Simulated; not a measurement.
Harmonic frequencies (cm⁻¹) at PBE0-D4/def2-TZVP from the program: 94, 228, 273, 285, 453, 563, 652, 837, 923, 1030, 1119, 1161, 1169, 1377, 1515, 2160, 3121, 3222.

(1) Which molecule is it?
A. `FC1([TeH])CO1`
B. `O=CC(F)[TeH]`
C. `OB1CO1`
D. `NB1C[SiH2]1`

Results:

(1) A.

Wall times of runs on species here: PBE0-D4/def2-TZVP vibrational analysis (4 runs), 60 s to 2.5 min each. They ran on 2 to 4 threads of Arm Neoverse V1 or Arm Neoverse V2. Shared hosts; development build.
